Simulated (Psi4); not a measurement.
Here is a job for Psi4 on phosphorus nitride, with the bond stretched to 1.6 times its relaxed GFN2-xTB length. It runs as a spin-restricted singlet; a broken-symmetry solution, which may lie lower at this distance, isn't sought.
```
memory 2 GB

molecule {
0 1
N    -0.00000000   -0.00000000   -0.99436149
P     0.00000000    0.00000000    1.33907347
}

set {
  basis 6-31g**
}

energy('m06-2x')
print_variables()
```

Q: What does this run give for the nuclear repulsion energy, number of basis functions, total energy?

A: 
- nuclear repulsion energy: 23.8119 Eh
- number of basis functions: 34
- total energy: -395.7154 Eh
